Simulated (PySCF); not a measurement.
2,2-difluorooxete (C3H2F2O), SMILES C1C(OC=1)(F)F. Atoms are numbered in the order given.

```xyz
8

F     -1.1417    -0.0184     1.0843
C     -0.3544    -0.0694     0.0000
F     -1.1417    -0.0184    -1.0843
C      0.8107    -1.0424     0.0000
C      1.5825     0.0635     0.0000
O      0.5937     1.0501     0.0000
H      0.9247    -2.1289     0.0000
H      2.6437     0.3493     0.0000
```

Geometry: PBE-D3(BJ)/def2-SVP.

All values below come from PBE-D3(BJ)/def2-SVP run with PySCF.

Harmonic, unscaled wavenumbers; measured fundamentals usually lie a few per cent lower.

```csv
mode,ν (cm⁻¹),IR (km/mol),moving atoms (share of kinetic energy)
1,230,6.5,"C 35 %, F 34 %, H 20 %, O 11 %"
2,342,1.6,"F 44 %, C 24 %, O 17 %, H 16 %"
3,465,2.7,"F 68 %, C 16 %, O 14 %"
4,501,5.8,"O 33 %, C 31 %, F 24 %, H 12 %"
5,621,6.0,"F 41 %, C 31 %, O 21 %"
6,656,46.7,"H 76 %, C 17 %"
7,730,1.2,"F 68 %, C 17 %, O 11 %"
8,808,77.5,"C 66 %, O 25 %"
9,890,5.2,"H 67 %, C 32 %"
10,952,9.8,"H 45 %, C 40 %, O 14 %"
11,1046,0.3,"H 47 %, C 41 %"
12,1076,107.8,"H 41 %, O 31 %, C 26 %"
13,1205,293.0,"C 76 %, F 22 %"
14,1258,29.4,"C 54 %, H 30 %, O 13 %"
15,1304,324.4,"C 81 %, F 10 %, H 9 %"
16,1599,32.8,"C 88 %, H 11 %"
17,3174,1.6,"H 91 %, C 9 %"
18,3243,4.4,"H 90 %, C 10 %"
```
